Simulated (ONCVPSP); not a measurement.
## antimony: ONCV pseudisation with LDA (Perdew-Wang 92), scalar-relativistic reference atom.

Sb (Z = 51), optimised norm-conserving Vanderbilt (ONCV), made with ONCVPSP 4.0.1 (LDA (Perdew-Wang 92), scalar-relativistic). Core [Kr], reference 4d10 5s2 5p2.75 (charge +0.25). Waves: 5s: rc 1.65 bohr, ncon 4, nbas 8, qcut 4.9 1/bohr, 2 projectors, debl 3 Ha; 5p: rc 2.35 bohr, ncon 4, nbas 7, qcut 3.5 1/bohr, 1 projector; 4d: rc 1.45 bohr, ncon 4, nbas 9, qcut 11.5 1/bohr, 2 projectors, debl 3.8 Ha. Local part: polynomial inside 1.40 bohr (lpopt 5, dvloc0 1 Ha). Core correction: Teter function, fcfact 2.75, rcfact 1.35.

All-electron outer shells of the reference configuration (LDA (PZ), scalar-relativistic, ld1.x):

| shell | level (eV) | outermost node (bohr) | outermost maximum (bohr) |
| --- | --- | --- | --- |
| 4s | -150.48 | 0.39 | 0.73 |
| 4p | -103.59 | 0.39 | 0.76 |
| 4d | -35.54 | 0.38 | 0.84 |
| 5s | -14.94 | 0.95 | 1.88 |
| 5p | -6.70 | 1.04 | 2.29 |

Q: Does this generation succeed?

A: No. ONCVPSP 4.0.1 stopped with "ERROR pspot: first pseudo wave function has node, program will stop": the optimised pseudo-wave of the first projector has a node, so the radial equation cannot be inverted for a potential. It happened in the s channel.

Run time: the ONCVPSP run behind this lasted 0.2 s of wall time on one thread (processor not recorded).
